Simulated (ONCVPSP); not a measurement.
# protactinium (Pa): one change to an ONCV potential, before and after

Pa (Z = 91), optimised norm-conserving Vanderbilt (ONCV), made with ONCVPSP 4.0.1 (PBE, scalar-relativistic). Core [Xe] 4f14 5d10, reference 5f2 6s2 6p6 6d2 7s1. Waves: 6s+7s: rc 2.70 bohr, ncon 3, nbas 7, qcut 4.1 1/bohr, 2 projectors; 6p: rc 2.35 bohr, ncon 3, nbas 7, qcut 6.6 1/bohr, 2 projectors, debl 2.9 Ha; 6d: rc 2.95 bohr, ncon 5, nbas 9, qcut 3.6 1/bohr, 2 projectors, debl 0.5 Ha; 5f: rc 1.85 bohr, ncon 4, nbas 9, qcut 7.8 1/bohr, 2 projectors, debl 3.9 Ha. Local part: polynomial inside 1.55 bohr (lpopt 5, dvloc0 0 Ha). Core correction: none.

All-electron outer shells of the reference configuration (PBE, scalar-relativistic, ld1.x):

```csv
shell,level (eV),outermost node (bohr),outermost maximum (bohr)
5d,-92.31,0.43,0.82
6s,-44.83,0.80,1.39
6p,-21.64,0.91,1.65
7s,-3.84,1.80,3.58
6d,-1.92,1.10,2.49
5f,-1.58,0.45,1.11
```

Change: s: qcut 4.3; p: qcut 6.9; d: qcut 3.8; f: qcut 8.2.

Cutoffs: the cutoffs (Ha) at which the residual kinetic energy of the hardest occupied pseudo-wave falls to 1 and 0.1 mHa per electron; they do not see the model core or the augmentation charge, which bear on the density cutoff. Errors are all-electron minus pseudo energies relative to the spin-unpolarised reference configuration.

Q: How do hardness, ghosts and transferability respond?

A: The potential gets neither clearly harder nor softer (28 Ha and 40 Ha → 29 Ha and 33 Ha); both files keep a bound ghost (s); the errors of the 3 common tests hardly move.

```tsv
quantity	base	changed
cutoff, loose	28 Ha	29 Ha
cutoff, tight	40 Ha	33 Ha
loose cutoff by channel	s 5.0 Ha, p 13 Ha, d 4.3 Ha, f 28 Ha	s 5.5 Ha, p 14 Ha, d 4.3 Ha, f 29 Ha
bound ghosts	s	s
GHOST(+) flags under 300 eV	p at 121.6 eV	p at 124.7 eV
tests with a reliable result	3 of 4	3 of 4
error for 5f2 6s2 6p6 6d1 7s2, meV [ΔE -1.86 eV]	-4.5	-4.3
error for 5f2 6s2 6p6 6d1 7s1, meV [ΔE 4.73 eV]	-3.2	-3.2
error for 5f1 6s2 6p6 6d2 7s1, meV [ΔE 6.19 eV]	+118	+109
s: phases at 2.74 bohr within 0.05 rad from the reference energy up to (Ha; the scan ends near 5)	3.3	3.3
p: phases at 2.39 bohr within 0.05 rad from the reference energy up to (Ha; the scan ends near 5)	4.3	4.5
d: phases at 2.99 bohr within 0.05 rad from the reference energy up to (Ha; the scan ends near 5)	1.6	1.6
f: phases at 1.88 bohr within 0.05 rad from the reference energy up to (Ha; the scan ends near 5)	to the end of the scan	to the end of the scan
```

 A true bound ghost makes a file unfit for plane-wave use even where its test errors are small: the radial tests pick states by their node count and pass the ghost by.

Time and hardware: of two timed runs behind this, the shorter needed 8.3 s of wall time and the longer 8.8 s, on one thread (processor not recorded).
